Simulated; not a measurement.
Isoelectronic series with 83 electrons, all held in the configuration [Hg] 6p3, which need not be the ground one along the series. Method: Dirac Kohn-Sham, PBE, spin-unpolarised, spherical densities, finite nucleus; open shells fill j = l - 1/2 first; Fermi nuclear charge, rms radius of each element as measured or else 0.836 A^(1/3) + 0.57 fm; computed with a radial shooting solver on a logarithmic mesh with Libxc functionals. Total energies (hartree) and mean radii <r> (bohr):

ion,E (hartree),6p3/2,6p1/2
Bi,-21574.9403,3.262,2.787
At2+,-22918.5800,2.443,2.192
Fr4+,-24314.9010,2.072,1.881
Ac6+,-25766.0107,1.833,1.672
Pa8+,-27272.7535,1.658,1.515
Np10+,-28836.8542,1.521,1.390
Am12+,-30459.4795,1.410,1.287
Bk14+,-32144.8502,1.317,1.201

Cost: 8 timed runs behind this took 0.18 to 0.2 s of wall time each (median 0.19 s), on one thread (processor not recorded).
